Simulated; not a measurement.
Values are calculated unless marked as measured or tabulated.
Spin polarisation of the 5p2 shell in the iodine ion I3+. Start: [Kr] 4d10 5s2 5p(up 1, down 1); electrons of 5p are moved from spin down to spin up, other shells keep equal spins. Code: a radial shooting solver on a logarithmic mesh with Libxc functionals. Model: non-relativistic Kohn-Sham, r2SCAN, spin-polarised, spherical densities, point nucleus; meta-GGA in the generalised Kohn-Sham scheme. Estimate the energy gained and the exchange splitting at a moment of 2 Bohr magnetons.

Answer. At moment 2 the spin-polarisation energy is -1.388 eV and the 5p exchange splitting 2.905 eV, that is 1.452 eV per Bohr magneton; E = -I m^2/4 would give I = 1.388 eV.

Run times: two timed runs behind this took 0.17 s of wall time each, on one thread (processor not recorded).
